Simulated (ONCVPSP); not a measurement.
How hard is this Bk ONCV potential?

```json
{
  "Element": "Bk",
  "Generator": "ONCVPSP 4.0.1",
  "Type": "optimised norm-conserving Vanderbilt (ONCV)",
  "Functional": "PBE",
  "Relativity": "fully relativistic",
  "Frozen core": "[Xe] 4f14 5d10",
  "Valence charge": "19",
  "Reference configuration": "5f9 6s2 6p6 (charge +2)",
  "Partial waves": "6s: rc 1.40 bohr, ncon 5, nbas 8, qcut 3.9 1/bohr, 2 projectors, debl 0.8 Ha; 6p: rc 2.20 bohr, ncon 4, nbas 8, qcut 6.7 1/bohr, 2 projectors, debl 0.8 Ha; d scattering state at 0.14 Ha: rc 2.15 bohr, ncon 4, nbas 7, qcut 4.8 1/bohr, 3 projectors, debl 0.7 Ha; 5f: rc 1.00 bohr, ncon 3, nbas 7, qcut 11.1 1/bohr, 2 projectors, debl 2.3 Ha",
  "Local potential": "polynomial inside 0.70 bohr (lpopt 5, dvloc0 -1 Ha)",
  "Core correction": "polynomial model core, fcfact 0.55"
}
```

Open shells are filled in proportion to 2j + 1.

In the s channel the program set the typed energies aside and used -2.508, 0.250 Ha. In the p channel the program set the typed energies aside and used -1.285, 0.250 Ha (j = l + 1/2; the other j can differ). In the d channel the program set the typed energies aside and used 0.050, 0.750, 1.450 Ha (j = l + 1/2; the other j can differ).

For each optimised wave give the share of its norm inside rc, the residual kinetic energy above qcut (Ha) and the cutoffs (Ha) for errors of 10, 1, 0.1 and 0.01 mHa per electron.

```json
{"wave": "6s", "norm inside rc": "0.598", "residual KE": "1.5e-01", "10 mHa": "46.7", "1 mHa": "69.7", "0.1 mHa": "82.6", "0.01 mHa": "92.0"}
{"wave": "s projector 2", "norm inside rc": "0.038", "residual KE": "3.8e-02", "10 mHa": "12.0", "1 mHa": "56.5", "0.1 mHa": "106.9", "0.01 mHa": "121.8"}
{"wave": "6p j=3/2", "norm inside rc": "0.803", "residual KE": "1.5e-07", "10 mHa": "9.8", "1 mHa": "13.8", "0.1 mHa": "16.8", "0.01 mHa": "19.0"}
{"wave": "p projector 2 j=3/2", "norm inside rc": "0.060", "residual KE": "2.5e-07", "10 mHa": "6.8", "1 mHa": "12.9", "0.1 mHa": "16.5", "0.01 mHa": "19.0"}
{"wave": "6p j=1/2", "norm inside rc": "0.916", "residual KE": "1.5e-07", "10 mHa": "5.6", "1 mHa": "12.7", "0.1 mHa": "16.3", "0.01 mHa": "18.8"}
{"wave": "p projector 2 j=1/2", "norm inside rc": "0.071", "residual KE": "5.6e-07", "10 mHa": "5.0", "1 mHa": "12.1", "0.1 mHa": "16.5", "0.01 mHa": "19.3"}
{"wave": "d projector 1 j=5/2", "norm inside rc": "0.154", "residual KE": "7.9e-05", "10 mHa": "4.0", "1 mHa": "5.5", "0.1 mHa": "11.1", "0.01 mHa": "32.2"}
{"wave": "d projector 2 j=5/2", "norm inside rc": "0.103", "residual KE": "1.1e-04", "10 mHa": "4.5", "1 mHa": "6.0", "0.1 mHa": "11.6", "0.01 mHa": "29.8"}
{"wave": "d projector 3 j=5/2", "norm inside rc": "0.070", "residual KE": "2.2e-04", "10 mHa": "4.9", "1 mHa": "6.7", "0.1 mHa": "18.3", "0.01 mHa": "37.8"}
{"wave": "d projector 1 j=3/2", "norm inside rc": "0.396", "residual KE": "7.5e-05", "10 mHa": "4.5", "1 mHa": "6.0", "0.1 mHa": "10.7", "0.01 mHa": "32.2"}
{"wave": "d projector 2 j=3/2", "norm inside rc": "0.101", "residual KE": "8.9e-05", "10 mHa": "4.8", "1 mHa": "6.5", "0.1 mHa": "11.0", "0.01 mHa": "23.2"}
{"wave": "d projector 3 j=3/2", "norm inside rc": "0.069", "residual KE": "2.0e-04", "10 mHa": "5.2", "1 mHa": "7.0", "0.1 mHa": "19.0", "0.01 mHa": "51.5"}
{"wave": "5f j=7/2", "norm inside rc": "0.398", "residual KE": "2.6e-03", "10 mHa": "54.3", "1 mHa": "90.4", "0.1 mHa": "228.7", "0.01 mHa": "not reached"}
{"wave": "f projector 2 j=7/2", "norm inside rc": "0.094", "residual KE": "1.6e-03", "10 mHa": "51.8", "1 mHa": "64.0", "0.1 mHa": "107.9", "0.01 mHa": "276.5"}
{"wave": "5f j=5/2", "norm inside rc": "0.424", "residual KE": "3.1e-03", "10 mHa": "55.3", "1 mHa": "97.9", "0.1 mHa": "246.6", "0.01 mHa": "not reached"}
{"wave": "f projector 2 j=5/2", "norm inside rc": "0.095", "residual KE": "1.8e-03", "10 mHa": "52.5", "1 mHa": "64.8", "0.1 mHa": "119.5", "0.01 mHa": "288.1"}
```

The occupied waves need 98 Ha and 247 Ha for 1 and 0.1 mHa. Note: ghosts flagged at negative energy: s at -872.6 eV, p3/2 at -655.9 eV, d5/2 at -162.8 eV, p1/2 at -529.1 eV, d3/2 at -145.4 eV; GHOST(+) flagged for s at 19.4 eV, p3/2 at 123.2 eV. A true bound ghost makes a file unfit for plane-wave use.

The ONCVPSP run behind this took 34 s of wall time on one thread (processor not recorded).
